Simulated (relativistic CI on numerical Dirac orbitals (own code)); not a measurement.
# Cn³⁵⁺: computed level list

Computed by Dirac-Coulomb-Breit CI, orbitals from a KLI potential per configuration, model QED, unscaled Slater integrals (own radial code, finite nucleus).

Configuration list (outside the closed core [Kr] 4d10): 4f¹⁴5s²5p⁶5d⁹, 4f¹⁴5s²5p⁶5d⁸5f, 4f¹⁴5s²5p⁵5d¹⁰, 4f¹⁴5s²5p⁶5d⁸6s, 4f¹⁴5s²5p⁶5d⁸5g, 4f¹⁴5s²5p⁵5d⁹5f, 4f¹⁴5s5p⁶5d¹⁰, 4f¹⁴5s²5p⁶5d⁷5f6s, 4f¹⁴5s²5p⁶5d⁸6p, 4f¹⁴5s²5p⁵5d⁹5g, 4f¹⁴5s5p⁶5d⁹5f, 4f¹⁴5s²5p⁶5d⁷6s6p, 4f¹⁴5s²5p⁶5d⁸6d, 4f¹⁴5s²5p⁶5d⁷5f5g, 4f¹⁴5s²5p⁵5d⁹6s, 4f¹⁴5s5p⁶5d⁹5g, 4f¹⁴5s²5p⁶5d⁸6f, 4f¹⁴5s²5p⁶5d⁸7s, 4f¹⁴5s²5p⁵5d⁹6p, 4f¹⁴5s²5p⁶5d⁸7p, 4f¹³5s²5p⁶5d¹⁰, 4f¹⁴5p⁶5d¹⁰5f, 4f¹⁴5p⁶5d¹⁰6p, 4f¹⁴5s²5p⁶5d⁷6s², 4f¹⁴5s²5p⁶5d⁶5f6s², 4f¹⁴5s²5p⁶5d⁶5g6s², 4f¹⁴5s²5p⁵5d⁷5f6s², 4f¹⁴5p⁶5d¹⁰6s, 4f¹⁴5p⁵5d¹⁰5f6s, 4f¹⁴5p⁶5d¹⁰5g, 4f¹⁴5p⁵5d¹⁰5f5g, 4f¹⁴5p⁶5d⁹6s², 4f¹⁴5p⁶5d⁸5f6s², 4f¹⁴5p⁵5d¹⁰6s², 4f¹⁴5p⁶5d⁸5g6s², 4f¹⁴5p⁵5d⁹5f6s². Double excitations out of closed p, d and f shells are left out; levels of such configurations are missing from the list, as are those of other unlisted configurations, and high levels can miss mixing partners.

The lowest level is 4f¹⁴5s²5p⁶5d⁹ ²D5/2, with 100 % of that term; Hund's rules for 4f¹⁴5s²5p⁶5d⁹ give ²D with J = 5/2, in agreement.

| No. | Configuration | Term | J | E (cm⁻¹) | % | Lifetime (s) | jj configuration (%) |
| --- | --- | --- | --- | --- | --- | --- | --- |
| 1 | 4f¹⁴5s²5p⁶5d⁹ | ²D | 5/2 | 0 | 100 |  | 5d5/2^5 (100) |
| 2 | 4f¹⁴5s²5p⁶5d⁹ | ²D | 3/2 | 302670 | 100 | 2.24e-06 | 5d3/2^3 5d5/2^6 (100) |
| 3 | 5d⁸(3F)5f | ⁴D° | 5/2 | 1596633 | 27 | 9.57e-10 | 5d5/2^4 5f5/2 (99) |
| 4 | 5d⁸(3F)5f | ⁴P° | 3/2 | 1597297 | 30 | 4.07e-10 | 5d5/2^4 5f5/2 (83) |
| 5 | 5d⁸(3F)5f | ⁴F° | 7/2 | 1609346 | 42 | 5.25e-09 | 5d5/2^4 5f5/2 (93) |
| 6 | 5d⁸(3F)5f | ²I° | 13/2 | 1626709 | 43 |  | 5d5/2^4 5f5/2 (99) |
| 7 | 5d⁸(3F)5f | ⁴G° | 9/2 | 1630425 | 35 | 2.82e-04 | 5d5/2^4 5f5/2 (95) |
| 8 | 5d⁸(1D)5f | ²F° | 5/2 | 1631284 | 38 | 1.20e-09 | 5d5/2^4 5f5/2 (92) |
| 9 | 5d⁸(3F)5f | ⁴H° | 11/2 | 1639600 | 38 | 6.51e-03 | 5d5/2^4 5f5/2 (96) |
| 10 | 4f¹⁴5s²5p⁵5d¹⁰ | ²P° | 3/2 | 1649849 | 47 | 5.65e-11 | 5p3/2^3 (47) |
| 11 | 5d⁸(1D)5f | ²G° | 7/2 | 1652476 | 33 | 2.64e-09 | 5d5/2^4 5f5/2 (94) |
| 12 | 5d⁸(1D)5f | ²D° | 3/2 | 1654944 | 53 | 4.18e-09 | 5d5/2^4 5f5/2 (82) |
| 13 | 5d⁸(1D)5f | ²H° | 9/2 | 1667806 | 37 | 9.46e-04 | 5d5/2^4 5f5/2 (97) |
| 14 | 5d⁸(1D)5f | ²P° | 1/2 | 1671354 | 48 | 3.04e-09 | 5d5/2^4 5f5/2 (98) |
| 15 | 5d⁸(3F)5f | ⁴I° | 15/2 | 1687251 | 83 | 3.57e-04 | 5d5/2^4 5f7/2 (99) |
| 16 | 5d⁸(3F)5f | ²P° | 1/2 | 1689547 | 48 | 8.38e-10 | 5d5/2^4 5f7/2 (98) |
| 17 | 5d⁸(3F)5f | ²G° | 9/2 | 1692752 | 53 | 8.11e-06 | 5d5/2^4 5f7/2 (95) |
| 18 | 5d⁸(3F)5f | ⁴H° | 13/2 | 1700280 | 68 | 2.99e-04 | 5d5/2^4 5f7/2 (99) |
| 19 | 5d⁸(3F)5f | ²F° | 7/2 | 1712935 | 48 | 3.99e-09 | 5d5/2^4 5f7/2 (94) |
| 20 | 5d⁸(1S)5f | ²F° | 5/2 | 1713521 | 48 | 1.87e-08 | 5d5/2^4 5f5/2 (85) |
| 21 | 5d⁸(1D)5f | ²H° | 11/2 | 1717814 | 47 | 1.34e-04 | 5d5/2^4 5f7/2 (96) |
| 22 | 5d⁸(1D)5f | ²G° | 9/2 | 1740720 | 45 | 9.09e-05 | 5d5/2^4 5f7/2 (97) |
| 23 | 5d⁸(3F)5f | ⁴G° | 11/2 | 1754736 | 50 | 9.65e-05 | 5d5/2^4 5f7/2 (99) |
| 24 | 5d⁸(1D)5f | ²D° | 5/2 | 1757730 | 44 | 3.16e-09 | 5d5/2^4 5f7/2 (84) |
| 25 | 5d⁸(1D)5f | ²P° | 3/2 | 1766634 | 39 | 1.09e-09 | 5d5/2^4 5f7/2 (93) |
| 26 | 5d⁸(1G)5f | ²D° | 3/2 | 1783929 | 25 | 2.42e-12 | 5d5/2^4 5f7/2 (53) |
| 27 | 5d⁸(1S)5f | ²F° | 7/2 | 1800063 | 50 | 2.99e-11 | 5d5/2^4 5f7/2 (95) |
| 28 | 4f¹⁴5s²5p⁶5d⁸5f | ²G° | 7/2 | 1802273 | 28 | 2.05e-12 | 5d5/2^4 5f7/2 (64) |
| 29 | 5d⁸(1G)5f | ²F° | 5/2 | 1802802 | 25 | 1.78e-12 | 5d5/2^4 5f7/2 (66) |
| 30 | 5d⁸(3P)5f | ⁴F° | 3/2 | 1885196 | 76 | 1.17e-08 | 5d3/2^3 5d5/2^5 5f5/2 (97) |
| 31 | 5d⁸(3F)5f | ⁴D° | 1/2 | 1902511 | 45 | 1.29e-09 | 5d3/2^3 5d5/2^5 5f5/2 (96) |
| 32 | 5d⁸(3P)5f | ⁴F° | 5/2 | 1906708 | 37 | 1.72e-10 | 5d3/2^3 5d5/2^5 5f5/2 (93) |
| 33 | 5d⁸(3F)5f | ⁴D° | 3/2 | 1918696 | 35 | 2.87e-10 | 5d3/2^3 5d5/2^5 5f5/2 (95) |
| 34 | 5d⁸(3F)5f | ⁴I° | 11/2 | 1919020 | 62 | 1.81e-06 | 5d3/2^3 5d5/2^5 5f5/2 (99) |
| 35 | 5d⁸(3F)5f | ⁴H° | 9/2 | 1921607 | 47 | 1.80e-06 | 5d3/2^3 5d5/2^5 5f5/2 (97) |
| 36 | 5d⁸(3F)5f | ⁴H° | 7/2 | 1924943 | 35 | 1.46e-10 | 5d3/2^3 5d5/2^5 5f5/2 (97) |
| 37 | 5d⁸(1G)5f | ²K° | 13/2 | 1936671 | 78 | 6.76e-06 | 5d3/2^3 5d5/2^5 5f5/2 (98) |
| 38 | 5d⁸(3P)5f | ²G° | 9/2 | 1943397 | 32 | 3.29e-06 | 5d3/2^3 5d5/2^5 5f5/2 (97) |
| 39 | 5d⁸(1G)5f | ²D° | 5/2 | 1946090 | 37 | 4.13e-09 | 5d3/2^3 5d5/2^5 5f5/2 (95) |
| 40 | 5d⁸(3P)5f | ⁴D° | 1/2 | 1952124 | 59 | 3.54e-10 | 5d3/2^3 5d5/2^5 5f5/2 (87) |
| 41 | 5d⁸(3F)6s | ⁴F | 9/2 | 1955331 | 85 | 1.01e-07 | 5d5/2^4 6s (99) |
| 42 | 5d⁸(1G)5f | ²F° | 7/2 | 1957376 | 46 | 1.22e-10 | 5d3/2^3 5d5/2^5 5f5/2 (92) |
| 43 | 5d⁸(3P)5f | ⁴D° | 3/2 | 1973827 | 52 | 1.60e-10 | 5d3/2^3 5d5/2^5 5f5/2 (90) |
| 44 | 5d⁸(3F)6s | ²F | 7/2 | 1974370 | 59 | 8.34e-09 | 5d5/2^4 6s (99) |
| 45 | 5d⁸(3P)5f | ⁴F° | 9/2 | 1977385 | 48 | 2.68e-06 | 5d3/2^3 5d5/2^5 5f7/2 (95) |

Energies count from the lowest computed level; ° marks odd parity; lifetimes are radiative, by E1, M1, E2, M2, E3 decay to levels of this space only; some are left blank where a channel outside the calculation adds to the decay or the decay crosses a small, uncertain gap. Percentages are summed over parent terms; the parents shown are those of the largest component, closed shells are left out there. Filled j subshells are mostly left out of the jj labels.

The mean weight of the leading LS term, summed over parents, in these 45 levels is 49 %, and that of the leading jj configuration (from the same eigenvectors) 92 %, so jj coupling describes them better and the LS labels are nominal.

At this charge energies of transitions that change n are usually good to better than 1 %, and those within a shell (Δn = 0) to a few per cent.

LS names give the leading component of a level, which can be under half, so a name can repeat, a term be missing and a line seem to break the LS rules.

Timing: the calculation behind this took 14 s on one thread of Arm Neoverse V1. The host was shared, so the time is rough.
